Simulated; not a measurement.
`BC[SiH2]SC` + silanol → `CS[SiH2]O[SiH3]` + `BC`  (ligand exchange at the Si–C bond)

Computed with an electronic-structure code on PBE0-D4/def2-TZVP structures; ΔE is electronic, products minus reactants. CBS: MP2 limit from def2 TZ/QZ plus the TZ coupled-cluster correction, frozen cores. This one scheme is used for every species. Functionals use def2-TZVPP. B3LYP here is the variant with VWN-RPA as its local correlation; programs differ in this. One conformer a species, not always the lowest. Close contacts that the SMILES don't draw, and that count in the energies: S···B 2.10 Å in `BC[SiH2]SC`.

```
             level  ΔE (kJ/mol)  difference from CCSD(T)/CBS
            PBE-D4        -69.8                         30.9
         r2SCAN-D4        -91.8                          8.9
           PBE0-D4        -80.6                         20.1
          B3LYP-D4       -112.9                        -12.2
            B2PLYP       -112.6                        -11.9
               PBE        -73.1                         27.6
              PBE0        -83.0                         17.7
             B3LYP       -118.6                        -17.9
     HF/def2-TZVPP       -173.5                        -72.8
    MP2/def2-TZVPP        -92.7                          8.0
SCS-MP2/def2-TZVPP       -108.4                         -7.7
   CCSD/def2-TZVPP       -111.2                        -10.5
     HF/def2-QZVPP       -175.7                        -75.0
    MP2/def2-QZVPP        -93.7                          7.0
     MP2/CBS(def2)        -93.2                          7.5
    CCSD/CBS(def2)       -111.7                        -11.0
       CCSD(T)/CBS       -100.7                            0
```

Largest T1 diagnostic among the species: 0.011.

From PBE to PBE0 (25 % exact exchange), in def2-TZVPP and without D4, ΔE moves by −9.9 kJ/mol. In def2-TZVPP, CCSD(T) changes the Hartree–Fock value by +73.3 kJ/mol (the triples alone add +11.0 kJ/mol) and MP2 changes it by +80.8 kJ/mol. The D4 term adds +5.7 kJ/mol with B3LYP and +2.4 kJ/mol with PBE0; it sums over pairs of atoms, weighted by their polarisabilities, and B3LYP, whose exchange is more repulsive, gets the larger term.

CCSD(T)/CBS has its own doubt, a few kJ/mol and more with outer-core shells, so smaller differences from it don't rank the levels.

Wall-clock times of runs on species here (6 to 14 atoms): PBE-D4/def2-TZVPP single point (4 runs), 1.1 to 3.6 s each; r2SCAN-D4/def2-TZVPP single point (4 runs), 1.9 to 7 s each; B3LYP-D4/def2-TZVPP single point (4 runs), 1.2 to 8 s each; PBE0-D4/def2-TZVP relaxation (4 runs), 6 s to 3.6 min each; MP2/def2-QZVPP single point (3 runs), 4.3 to 36 s each; CCSD(T)/def2-TZVPP single point (4 runs), 5.5 s to 7 min each. They ran on 2 to 4 threads of Arm Neoverse V1 or Intel Xeon Platinum 8488C (where recorded). Some hosts were shared with other jobs. The program was a development build.
